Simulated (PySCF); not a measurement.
PySCF input for Al2(mu-H)2(Cl)4 (Al2Cl4H2), SMILES [Cl][AlH][Cl].[AlH]([Cl])[Cl] (of the two monomers; the molecule is their bridged dimer), neutral, multiplicity 1, PBE0-D3(BJ)/def2-SVP. Geometry: PBE0-D3(BJ)/def2-SVP. The isomer is the one that the SMILES or the coordinates give; other isomers of the formula were not compared.

```python
import numpy as np
from pyscf import gto, scf, dft, df
from pyscf.hessian import thermo

mol = gto.M(
    atom='''
    Al    0.00000000   -0.00000000    1.27794292
    Al    0.00000000    0.00000000   -1.27794292
    H    -1.16815567    0.00000000    0.00000000
    Cl    0.00000000    1.84561948    2.24574214
    Cl    0.00000000   -1.84561951    2.24574210
    H     1.16815567    0.00000000    0.00000000
    Cl    0.00000000    1.84561951   -2.24574210
    Cl    0.00000000   -1.84561948   -2.24574214
    ''',
    basis='def2-SVP',
    charge=0,
    spin=0,
    max_memory=1600,
    verbose=3,
)
mf = dft.RKS(mol, xc='pbe0').density_fit(auxbasis='def2-universal-jkfit')
mf.disp = 'd3bj'
mf.grids.level = 3
mf.conv_tol = 1e-11
mf.max_cycle = 100
mf.kernel()

# [left out here: the lines that compute and print the analytic Hessian (its translational invariance restored by hand, since the grid's response is missing), thermochemistry and intensities]
```

Program output:

```
converged SCF energy = -2325.61123771112

WARN: DFTD3 does not support analytical Hessian, using finite difference


WARN: Mole.unit (angstrom) is changed to Bohr

Mode                                 0                   1                   2
Irrep
Freq [cm^-1]                       41.6965             50.8487            100.7071
Reduced mass [au]                  26.0247             35.4500             35.3302
Force const [Dyne/A]                0.0267              0.0540              0.2111
Char temp [K]                      59.9920             73.1600            144.8951
Normal mode                   x     y     z       x     y     z       x     y     z
       0  Al                 0.00 -0.03 -0.00   -0.00  0.00 -0.00   -0.00 -0.00 -0.01
       1  Al                -0.00 -0.03 -0.00   -0.00  0.00 -0.00   -0.00 -0.00  0.01
       2   H                 0.00 -0.07  0.00   -0.00  0.00 -0.00   -0.00 -0.00 -0.00
       3  Cl                -0.00  0.01 -0.08   -0.08 -0.00  0.00    0.00  0.03 -0.08
       4  Cl                 0.00  0.01  0.08    0.08  0.00 -0.00    0.00 -0.03 -0.08
       5   H                 0.00 -0.07 -0.00   -0.00  0.00 -0.00    0.00 -0.00 -0.00
       6  Cl                 0.00  0.01  0.08    0.08 -0.00 -0.00    0.00  0.03  0.08
       7  Cl                -0.00  0.01 -0.08   -0.08 -0.00  0.00    0.00 -0.03  0.08
Mode                                 3                   4                   5
Irrep
Freq [cm^-1]                      115.2522            147.7235            159.5552
Reduced mass [au]                  32.8895             24.1586             14.4846
Force const [Dyne/A]                0.2574              0.3106              0.2173
Char temp [K]                     165.8223            212.5413            229.5644
Normal mode                   x     y     z       x     y     z       x     y     z
       0  Al                -0.00  0.07  0.00   -0.00 -0.00  0.08   -0.11 -0.00 -0.00
       1  Al                -0.00 -0.07  0.00   -0.00  0.00  0.08   -0.11  0.00 -0.00
       2   H                -0.00  0.00  0.00   -0.00 -0.00  0.07   -0.13 -0.00 -0.00
       3  Cl                 0.00  0.04  0.06    0.00  0.06 -0.03    0.04 -0.00 -0.00
       4  Cl                 0.00  0.04 -0.06    0.00 -0.06 -0.03    0.04  0.00  0.00
       5   H                -0.00  0.00 -0.00   -0.00 -0.00  0.07   -0.13  0.00 -0.00
       6  Cl                 0.00 -0.04  0.06    0.00 -0.06 -0.03    0.04  0.00 -0.00
       7  Cl                 0.00 -0.04 -0.06    0.00  0.06 -0.03    0.04  0.00  0.00
Mode                                 6                   7                   8
Irrep
Freq [cm^-1]                      166.8659            293.4478            463.9432
Reduced mass [au]                  24.6221             31.7545             26.1506
Force const [Dyne/A]                0.4039              1.6111              3.3164
Char temp [K]                     240.0829            422.2060            667.5110
Normal mode                   x     y     z       x     y     z       x     y     z
       0  Al                -0.13  0.00 -0.00   -0.00 -0.00  0.07   -0.00  0.00  0.08
       1  Al                 0.13 -0.00 -0.00   -0.00 -0.00 -0.07   -0.00 -0.00  0.08
       2   H                -0.00 -0.00 -0.05    0.02 -0.00 -0.00   -0.00  0.00  0.06
       3  Cl                 0.03  0.00  0.00    0.00  0.07  0.03    0.00 -0.06 -0.03
       4  Cl                 0.03  0.00 -0.00    0.00 -0.07  0.03    0.00  0.06 -0.03
       5   H                -0.00 -0.00  0.05   -0.02  0.00  0.00    0.00 -0.00  0.06
       6  Cl                -0.03 -0.00  0.00    0.00  0.07 -0.03    0.00  0.06 -0.03
       7  Cl                -0.03 -0.00 -0.00    0.00 -0.07 -0.03    0.00 -0.06 -0.03
Mode                                 9                  10                  11
Irrep
Freq [cm^-1]                      569.4561            633.4240            637.5275
Reduced mass [au]                  25.3505              9.2157             29.1888
Force const [Dyne/A]                4.8435              2.1785              6.9898
Char temp [K]                     819.3205            911.3561            917.2601
Normal mode                   x     y     z       x     y     z       x     y     z
       0  Al                 0.00 -0.00 -0.12   -0.00 -0.10  0.00   -0.00  0.11  0.00
       1  Al                -0.00 -0.00  0.12   -0.00 -0.10 -0.00   -0.00 -0.11 -0.00
       2   H                -0.05  0.00 -0.00    0.00 -0.20 -0.00    0.00 -0.00 -0.00
       3  Cl                -0.00  0.04  0.02    0.00  0.04  0.02    0.00 -0.04 -0.02
       4  Cl                 0.00 -0.04  0.02    0.00  0.04 -0.02    0.00 -0.04  0.02
       5   H                 0.05 -0.00  0.00    0.00 -0.20  0.00   -0.00 -0.00  0.00
       6  Cl                 0.00  0.04 -0.02    0.00  0.04 -0.02    0.00  0.04 -0.02
       7  Cl                 0.00 -0.04 -0.02   -0.00  0.04  0.02    0.00  0.04  0.02
Mode                                12                  13                  14
Irrep
Freq [cm^-1]                      645.6426            855.7579           1356.5007
Reduced mass [au]                   1.0136              1.1134              1.0160
Force const [Dyne/A]                0.2489              0.4804              1.1015
Char temp [K]                     928.9360           1231.2451           1951.7025
Normal mode                   x     y     z       x     y     z       x     y     z
       0  Al                -0.00 -0.00  0.00    0.00 -0.04 -0.00    0.01 -0.00  0.00
       1  Al                -0.00 -0.00 -0.00    0.00 -0.04  0.00   -0.01  0.00  0.00
       2   H                 0.00  0.70 -0.00   -0.00  0.67  0.00   -0.00  0.00 -0.70
       3  Cl                -0.01  0.00 -0.00   -0.00  0.01 -0.00    0.00 -0.00 -0.00
       4  Cl                 0.01  0.00 -0.00   -0.00  0.01  0.00    0.00  0.00 -0.00
       5   H                 0.00 -0.70  0.00   -0.00  0.67 -0.00    0.00  0.00  0.70
       6  Cl                -0.01  0.00 -0.00   -0.00  0.01  0.00   -0.00 -0.00  0.00
       7  Cl                 0.01  0.00  0.00   -0.00  0.01 -0.00   -0.00  0.00  0.00
Mode                                15                  16                  17
Irrep
Freq [cm^-1]                     1384.8523           1515.7329           1587.3661
Reduced mass [au]                   1.0550              1.0358              1.0139
Force const [Dyne/A]                1.1921              1.4020              1.5052
Char temp [K]                    1992.4941           2180.8022           2283.8664
Normal mode                   x     y     z       x     y     z       x     y     z
       0  Al                -0.03 -0.00 -0.00    0.00 -0.00 -0.02    0.00 -0.00 -0.01
       1  Al                -0.03  0.00  0.00   -0.00  0.00 -0.02    0.00  0.00  0.01
       2   H                 0.69  0.00  0.00   -0.00  0.00  0.69    0.70 -0.00  0.00
       3  Cl                 0.00  0.00  0.00    0.00 -0.00 -0.00   -0.00  0.00  0.00
       4  Cl                 0.00  0.00 -0.00    0.00  0.00 -0.00    0.00 -0.00  0.00
       5   H                 0.69  0.00  0.00   -0.00  0.00  0.69   -0.70 -0.00  0.00
       6  Cl                 0.00 -0.00  0.00   -0.00  0.00 -0.00   -0.00  0.00 -0.00
       7  Cl                 0.00 -0.00 -0.00   -0.00 -0.00 -0.00   -0.00 -0.00 -0.00
temperature 298.1500 [K]
pressure 101325.00 [Pa]
Rotational constants [GHz] 1.04038 0.62700 0.39290
Symmetry number 4
Zero-point energy (ZPE) 0.02444 [Eh]   64157.524 [J/mol]
                           tot       elec      trans        rot        vib
Entropy [J/mol/K]       413.847      0.000    174.686    120.296    118.866
Cv [J/mol/K]            114.530      0.000     12.472     12.472     89.587
Cp [J/mol/K]            122.844      0.000     20.786     12.472     89.587
Internal energy [J/mol]                      3718.434   3718.434  80906.660
Internal energy [Eh]   -2325.57759  -2325.61124
Enthalpy [J/mol]                             6197.391   3718.434  80906.660
Enthalpy [Eh]          -2325.57665
Gibbs free energy [J/mol]                  -45885.099 -32147.730  45466.835
Gibbs free energy [Eh] -2325.62364
static polarisability / bohr^3: [[54.351  0.    -0.   ]
 [ 0.    88.029  0.   ]
 [ 0.     0.    87.181]]
largest difference of analytic and finite-field dipole derivatives / e: 0.0009585990799896305
mode   freq/cm-1   IR/(km/mol)   Raman/(A^4/amu)   depolarisation
   1       41.70         1.284             0.000            0.707
   2       50.85         0.000             0.000            0.382
   3      100.71         0.000             2.532            0.682
   4      115.25         0.000             2.637            0.750
   5      147.72        33.150             0.000            0.438
   6      159.56        29.266             0.000            0.699
   7      166.87         0.000             0.155            0.750
   8      293.45         0.000            11.601            0.110
   9      463.94       130.536             0.000            0.460
  10      569.46         0.000             6.613            0.121
  11      633.42       155.325             0.000            0.546
  12      637.53         0.000             2.816            0.750
  13      645.64         0.000            11.062            0.750
  14      855.76       348.769             0.000            0.447
  15     1356.50         0.000            22.572            0.750
  16     1384.85       238.542             0.000            0.060
  17     1515.73      1256.163             0.000            0.589
  18     1587.37         0.000            94.095            0.065
max |gradient| / (hartree/bohr): 3.7121623776009834e-05
APT charges: [ 1.5437  1.5437 -0.4668 -0.5384 -0.5384 -0.4668 -0.5384 -0.5384]
```

The calculation finished and met its thresholds.
